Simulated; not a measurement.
Trial structure: [C4H5Si]+ (intended: bonds 3 C–C, 4 C–H, 2 C–Si, 1 H–Si), bond C2-H7 stretched by 0.9 A.

```xyz
10

C     -0.4059    -1.0999    -0.0219
C      0.9065    -0.8694    -0.2232
Si     1.1850     0.9917    -0.1106
C     -0.6508     1.2812     0.2100
C     -1.2605     0.0807     0.2053
H     -0.8456    -2.0837    -0.0281
H      2.2180    -2.3152    -0.5374
H      2.3468     1.8548    -0.2132
H     -1.1733     2.2114     0.3621
H     -2.3201    -0.0518     0.3568
```
Charge +1, spin multiplicity 1.

The numbers are results of PBE0/def2-TZVP, restricted, not measurements.

After 10 energy evaluations the energy has fallen by 95.7 kcal/mol and the intended bonds are there. Against the start: Newly counted as bonds: C2–H7 (1.98 → 1.08 Å). The end point (C2v): minimum.

Final geometry:
```xyz
10

C     -0.3081    -1.1577    -0.0459
C      1.0052    -0.9585    -0.2365
Si     1.1410     0.8440    -0.1109
C     -0.5950     1.2618     0.1970
C     -1.1823     0.0552     0.1909
H     -0.7713    -2.1402    -0.0533
H      1.7358    -1.7337    -0.4149
H      2.3232     1.7185    -0.2265
H     -1.1013     2.2029     0.3536
H     -2.2471    -0.0926     0.3464
```

Bonds are judged by distance (1.2 times the sum of covalent radii, 1.32 for bridging hydrogen, 1.5 where pieces are held stiffly; atoms across a flat four-ring of two O, N, S or halogen bridges, and doubly bridged s-block atoms, are not joined).
